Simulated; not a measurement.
Abstraction of Cl: SiH2(CH3)Cl + CHBrCl → SiH2(CH3) + CHBrCl2

Species: SiH2(CH3)Cl ((chlorosilyl)methane), singlet; CHBrCl `Cl[CH]Br`, doublet; SiH2(CH3), doublet; CHBrCl2 (bromodichloromethane) `ClC(Cl)Br`, singlet. A radical takes Cl: the energy is the difference in strength between the Si–Cl bond broken and the C–Cl bond made.

Shapes, held fixed at every level: PBE0-D4/def2-TZVP. Programs: an electronic-structure code. The zero-point and thermal change to 298 K, harmonic and unscaled (PBE0-D4/def2-TZVP), is +0.6 kJ/mol.

Problem. Estimate ΔH(298 K) of this reaction.

Solution. The highest level, CCSD(T)/def2-TZVPP, gives ΔH(298 K) = +157.1 kJ/mol; the levels span +140.1 to +189.4. The column of differences is taken from that level and isn't an error. No measured value is set beside it here. Open shells run unrestricted. Relativity is left out for Br. Outer-core shells of Br are correlated, in sets that cover them unevenly. Core time is wall time times threads, on shared x86 and Arm servers, and rough.

```tsv
level	kind	ΔH(298 K) (kJ/mol)	less CCSD(T)/def2-TZVPP	core time (sum over the molecules)
MP2/def2-SVP	perturbation theory	+140.1	-17.0	–
HF/def2-SVP	Hartree–Fock	+189.4	+32.3	–
SPW92/def2-TZVPP	LDA	+141.2	-15.9	14 s
r2SCAN0-D4/def2-TZVPP	global hybrid	+170.9	+13.8	54 s
wB97X-V/def2-TZVPP	range-separated hybrid	+166.0	+8.9	74 s
CCSD(T)/def2-SVP	coupled cluster or CI	+148.3	-8.8	22 s
CCSD(T)/def2-TZVPP	coupled cluster or CI	+157.1	0.0	6.3 min
```

Time and hardware: 24 timed runs behind this (inputs of 4 to 8 atoms) took 1.2 to 87 s of wall time each (median 6.8 s), on 2 to 4 threads of Arm Neoverse V1 (where recorded). Of these: CCSD(T)/def2-SVP single point (4 runs), 1.2 to 5 s each; PBE0-D4/def2-TZVP vibrational analysis (4 runs), 32 to 74 s each. Each time covers all that its run computed. Some hosts were shared with other jobs. The program was a development build.
